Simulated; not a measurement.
The numbers below are computed, except where a source is named.
Rf6+, configuration [Xe] 4f14 5d10 5f13 6s1 6p6 (not the ground configuration).

Code: a radial shooting solver on a logarithmic mesh with Libxc functionals. Model: scalar-relativistic Kohn-Sham, LDA (Slater exchange, Perdew-Wang correlation), spin-polarised, spherical densities, finite nucleus; open shells are filled with parallel spins first (spin-orbit coupling, left out, can overturn this in heavy ions); Fermi nuclear charge, rms radius 5.95 fm (estimated from 0.836 A^(1/3) + 0.57 fm).

Energy parts (hartree):
| part | energy |
|---|---|
| total | -38432.1837 |
| kinetic | 48048.0982 |
| electron-nucleus | -99648.7757 |
| Hartree | 13740.2067 |
| exchange-correlation | -571.7129 |

Orbitals (lengths in bohr, moments of r in powers of bohr; r(max) is where P^2 peaks):
\begin{tabular}{lrrr}
orbital & occ. & eigenvalue (hartree) & r(max) \\ \hline
1s up & 1 & -5792.171 & 0.006359 \\
1s down & 1 & -5792.166 & 0.006359 \\
2s up & 1 & -1140.630 & 0.03950 \\
2s down & 1 & -1140.627 & 0.03950 \\
2p up & 3 & -899.8961 & 0.03522 \\
2p down & 3 & -899.8931 & 0.03522 \\
3s up & 1 & -301.0664 & 0.1130 \\
3s down & 1 & -301.0572 & 0.1130 \\
3p up & 3 & -236.0139 & 0.1191 \\
3p down & 3 & -236.0043 & 0.1191 \\
3d up & 5 & -189.9844 & 0.09803 \\
3d down & 5 & -189.9761 & 0.09803 \\
4s up & 1 & -84.14577 & 0.2504 \\
4s down & 1 & -84.13728 & 0.2504 \\
4p up & 3 & -63.01092 & 0.2741 \\
4p down & 3 & -63.00240 & 0.2741 \\
4d up & 5 & -45.47970 & 0.2765 \\
4d down & 5 & -45.47043 & 0.2765 \\
4f up & 7 & -28.20340 & 0.2348 \\
4f down & 7 & -28.19238 & 0.2348 \\
5s up & 1 & -22.18268 & 0.5047 \\
5s down & 1 & -22.15657 & 0.5047 \\
5p up & 3 & -15.28620 & 0.5692 \\
5p down & 3 & -15.25456 & 0.5690 \\
5d up & 5 & -9.13899 & 0.6312 \\
5d down & 5 & -9.10128 & 0.6308 \\
6s up & 1 & -5.62186 & 1.034 \\
6s down & 0 & -5.57412 & 1.035 \\
6p up & 3 & -3.86897 & 1.241 \\
6p down & 3 & -3.83147 & 1.243 \\
5f up & 7 & -3.49080 & 0.7355 \\
5f down & 6 & -3.44727 & 0.7344 \\
\end{tabular}

The highest occupied level is 5f down at -93.805 eV. The configuration is held as typed, so some empty levels lie below it. Summed over all electrons, <r^2> = 37.53 bohr^2, which gives a Langevin (diamagnetic) susceptibility term of -29.7 x 10^-6 cm^3/mol.

Time and hardware: the calculation behind this took 0.43 s (wall time) on one thread (processor not recorded).
